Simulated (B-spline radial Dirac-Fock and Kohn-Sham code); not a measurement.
K-line shifts caused by a second vacancy in Lr⁺

System: Lr⁺, configuration [Rn] 5f13 7s2 7p1 (not the ground configuration).

Method: relaxed Dirac-Fock hole states (ΔSCF) with Breit and QED corrections and a finite nucleus. Computed with a radial atomic solver. Each two-hole energy is an average over J within one jj subconfiguration, not an observable level; in light atoms, where LS coupling holds, the j-resolved values are not observed lines, and for a K spectator the Kα1 hypersatellite is nearly forbidden. Correlation energy is missing from these numbers.

Lines without a spectator: Kα2 (K-L2) 123853.9 eV, Kα1 (K-L3) 130598.7 eV, Kβ3 (K-M2) 145474.6 eV, Kβ1 (K-M3) 147085.8 eV. Shifts in eV with one spectator hole (a dash: not computed, or left out as unreliable):

```
spectator hole      Kα2      Kα1      Kβ3      Kβ1
        K (1s)  +1739.2  +2029.7  +2304.6  +2375.4
    L2 (2p1/2)   +265.0   +408.3        –   +657.6
    L3 (2p3/2)   +117.8   +159.1   +348.4        –
    M2 (3p1/2)        –    +73.5   +114.8   +139.3
    M3 (3p3/2)   +21.44        –    +68.5    +74.9
    M4 (3d3/2)    +5.18    +4.47        –        –
    M5 (3d5/2)    -1.33    +5.66        –        –
```
